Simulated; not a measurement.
Species: U XI. Configuration: [Hg] 6p2. Method: scalar-relativistic Kohn-Sham, PBEsol, spin-polarised, spherical densities, finite nucleus; open shells are filled with parallel spins first (spin-orbit coupling, left out, can overturn this in heavy ions); Fermi nuclear charge, rms radius 5.8571 fm; computed with a radial shooting solver on a logarithmic mesh with Libxc functionals.

Radial electron density D(r) = 4 pi r^2 rho(r):

r (bohr),D(r) (e/bohr),spin D(r)
0.000973,21.24,-0.000107
0.001298,30.69,-0.000137
0.001731,43.42,-0.000152
0.002309,59.75,-0.000104
0.003079,79.27,0.000121
0.004107,100.2,0.000793
0.005434,118.7,0.00242
0.007247,130.8,0.00622
0.009666,131.9,0.0141
0.01289,123.5,0.0286
0.0172,116.7,0.0509
0.02293,127.5,0.0753
0.03059,158.0,0.0829
0.0408,180.5,0.0510
0.05441,166.2,-0.000305
0.07258,143.3,0.0220
0.0968,160.5,0.133
0.1291,170.2,0.110
0.1722,123.2,-0.00395
0.2297,109.3,0.209
0.3063,123.9,0.210
0.4086,80.42,0.0140
0.5406,44.05,0.570
0.721,35.95,0.304
0.9616,21.12,0.143
1.283,9.135,1.77
1.711,3.326,1.68
2.282,0.5614,0.397
3.043,0.02688,0.0225
4.059,0.0002342,0.000216

D(r) has 4 maxima, at r = 0.00857, 0.0425, 0.118, 0.292 bohr, and minima at 0.0173, 0.0749, 0.209 bohr, inside which lie 1.85, 10.87, 30.08 electrons.

The run behind this took 0.33 s of wall time on one thread (processor not recorded).
